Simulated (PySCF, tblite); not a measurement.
Parent: `[CH:1]#[C:2][P@:3](=[O:4])([OH:5])[CH2:6][CH3:7]` with C2–P3–O5–H 114°, C2–P3–C6–C7 55°, C4H7O2P.

Computed geometry: GFN2-xTB, gas phase. One conformer each, not checked by frequencies here.

```
coordinate of the parent    value
                   C1≡C2  1.200 Å
                   C2–P3  1.781 Å
                   P3=O4  1.466 Å
                   P3–O5  1.612 Å
                   P3–C6  1.828 Å
                   C6–C7  1.519 Å
                C1–C2–P3   176.3°
                C2–P3–O4   114.7°
                C2–P3–O5   103.6°
                C2–P3–C6   104.3°
                O4–P3–O5   111.5°
                O4–P3–C6   117.3°
                O5–P3–C6   103.8°
                P3–C6–C7   111.8°
```

Q: How does the shared frame change in `[CH:1]#[C:2][P@:3](=[O:4])([OH:5])[C:6](=[CH2:7])[CH3:8]` with C2–P3–O5–H 110°, C2–P3–C6–C7 -3°, C5H7O2P? Atoms pair as C1 = C1, C2 = C2, P3 = P3, O4 = O4, O5 = O5, C6 = C6, C7 = C8 (parent first).

A: 
```csv
parent,relative,value in the relative,change
C1≡C2,C1≡C2,1.200 Å,0.000
C2–P3,C2–P3,1.780 Å,-0.001
P3=O4,P3=O4,1.467 Å,+0.001
P3–O5,P3–O5,1.613 Å,+0.001
P3–C6,P3–C6,1.818 Å,-0.010
C6–C7,C6–C8,1.489 Å,-0.030
C1–C2–P3,C1–C2–P3,174.6°,-1.7
C2–P3–O4,C2–P3–O4,114.5°,-0.2
C2–P3–O5,C2–P3–O5,103.6°,0.0
C2–P3–C6,C2–P3–C6,106.5°,+2.2
O4–P3–O5,O4–P3–O5,111.1°,-0.4
O4–P3–C6,O4–P3–C6,116.3°,-1.0
O5–P3–C6,O5–P3–C6,103.6°,-0.2
P3–C6–C7,P3–C6–C8,112.2°,+0.4
```

Of the parent's bonds, C6–C7 changes most (-0.030 Å). Bonds of the relative outside the shared frame: C6=C7 1.321 Å. Point group C1 → C1.

Q: How does the shared frame change in `[CH3:1][CH2:2][P@:3](=[O:4])([OH:5])[C:6]([F:7])=[C:8]([F:9])[F:10]` with C1–C2–P3–O4 51°, C2–P3–O5–H 147°, C2–P3–C6–F7 127°, C4H6F3O2P? Atoms pair as C1 = C8, C2 = C6, P3 = P3, O4 = O4, O5 = O5, C6 = C2, C7 = C1 (parent first).

A: 
```csv
parent,relative,value in the relative,change
C1≡C2,C8=C6,1.323 Å,+0.123
C2–P3,C6–P3,1.852 Å,+0.071
P3=O4,P3=O4,1.463 Å,-0.003
P3–O5,P3–O5,1.597 Å,-0.015
P3–C6,P3–C2,1.828 Å,0.000
C6–C7,C2–C1,1.522 Å,+0.003
C1–C2–P3,C8–C6–P3,121.9°,-54.4
C2–P3–O4,C6–P3–O4,111.6°,-3.1
C2–P3–O5,C6–P3–O5,101.8°,-1.8
C2–P3–C6,C6–P3–C2,106.9°,+2.6
O4–P3–O5,O4–P3–O5,113.0°,+1.5
O4–P3–C6,O4–P3–C2,118.6°,+1.3
O5–P3–C6,O5–P3–C2,103.3°,-0.5
P3–C6–C7,P3–C2–C1,107.5°,-4.3
```

Of the parent's bonds, C1–C2 changes most (+0.123 Å). Bonds of the relative outside the shared frame: C6–F7 1.339, C8–F9 1.320, C8–F10 1.325 Å. Point group C1 → C1.

One of the runs behind this, the PBE0/pcSseg-1 NMR shielding run (15 atoms in its input), took 63 s of wall time on one thread (processor not recorded).
